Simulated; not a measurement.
Reactions of CH9AlSiSn, SMILES `[CH3][AlH][SiH2][SnH3]`.

Gas-phase electronic energies from the program, PBE0-D4/def2-TZVP geometries. CCSD(T)/CBS is the MP2 limit (def2-TZVPP, def2-QZVPP) plus CCSD(T) − MP2 in def2-TZVPP, frozen cores. This one scheme is used for every species. def2 core potentials past Kr. For Ge, Sn outer-core shells are correlated without core-valence functions, which leaves a few kJ/mol of doubt a bond. Scalar relativity is left out up to krypton. Each species was taken in one conformer, which may not be the lowest.

Order these by ΔE at CCSD(T)/CBS, lowest first. (Estimate.)
A. `[CH3][AlH][SiH2][SnH3]` + `[SnH4]` → `[SnH3][SnH3]` + `[CH3][AlH][SiH3]`
B. `[CH3][AlH][SiH2][SnH3]` + `O[SiH2][S][GeH3]` → `[CH3][AlH][S][GeH3]` + `O[SiH2][SiH2][SnH3]`
C. `[CH3][AlH][SiH2][SnH3]` + `C#CN` → `C#C[NH][SnH3]` + `[CH3][AlH][SiH3]`

B (-0.46 eV), A (-0.34 eV), C (+0.34 eV).

Largest T1 diagnostic: 0.014, for `C#C[NH][SnH3]`.

Wall times of runs on species here: PBE0-D4/def2-TZVP vibrational analysis (7 runs), 15 s to 2.9 min each. They ran on 2 to 4 threads of various AMD EPYC, Arm Neoverse and Intel Xeon processors (where recorded). Some shared hosts; development build.
